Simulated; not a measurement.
The input (input.yaml):

```yaml
crystal:
  periodic: [false, false, false]
  atoms:
    - { symbol: C, position_ang: [0.36803, 1.28439, -0.82533] }
    - { symbol: C, position_ang: [0.14943, 0.30602, -0.1532] }
    - { symbol: C, position_ang: [-0.12898, -0.8183, 0.61011] }
    - { symbol: Se, position_ang: [-1.54531, -1.85421, 0.38722] }
    - { symbol: H, position_ang: [0.56632, 2.13392, -1.40982] }
    - { symbol: H, position_ang: [-2.54501, -2.99463, 0.58954] }
magnetization:
  spin_polarized: true
basis:
  gaussian: { orbitals: def2-SVP }
hamiltonian:
  xc: b3lyp
  dispersion: d4
relax:
  f_tol: 0.02
  max_steps: 50
```

Command:

```bash
$ dft run input.yaml --threads 2 --pin off --max-ram 3072MiB --backend cpu --events-out ev --progress --plain --runs-dir out
```

Hardware: 2 threads of Intel(R) Xeon(R) 6975P-C (Granite Rapids), with other jobs on the host.

**Question.** Roughly how long does this run take, and how much memory?

**Answer.** 57 s, with a peak of 0.28 GiB, for 14 ionic steps.
